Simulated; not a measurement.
Species: the nobelium ion No68+. Configuration: [Ar] 3d10 4s2 4p4.

Method: Dirac Kohn-Sham, exchange-only PBE, spin-unpolarised, spherical densities, finite nucleus; open shells fill j = l - 1/2 first; Fermi nuclear charge, rms radius 5.9 fm (estimated from 0.836 A^(1/3) + 0.57 fm); computed with a radial shooting solver on a logarithmic mesh with Libxc functionals.

Energy parts (eV):
part                   energy
total              -887251.10
kinetic            1191214.87
electron-nucleus  -2205851.70
Hartree             138297.49
exchange            -10911.76

Orbitals (lengths in bohr, moments of r in powers of bohr; <r^-3> diverges for s and p1/2):
orbital  occ.  eigenvalue (eV)  <r^-3>
1s1/2       2        -153908.2       -
2s1/2       2        -33473.05       -
2p1/2       2        -32603.24       -
2p3/2       4        -26097.84   51970
3s1/2       2        -11767.06       -
3p1/2       2        -11373.72       -
3p3/2       4        -9776.563   14140
3d3/2       4        -9183.798    2547
3d5/2       6        -8876.569    1836
4s1/2       2        -5721.273       -
4p1/2       2        -5544.097       -
4p3/2       2        -4987.068    5187

The highest occupied level is 4p3/2 at -4987.1 eV. The density falls to 0.001 e/bohr^3 at r = 0.68 bohr. Summed over all electrons, <r^2> = 0.7675 bohr^2, which gives a Langevin (diamagnetic) susceptibility term of -0.608 x 10^-6 cm^3/mol.

Timing: the run behind this took 0.09 s of wall time on one thread (processor not recorded).
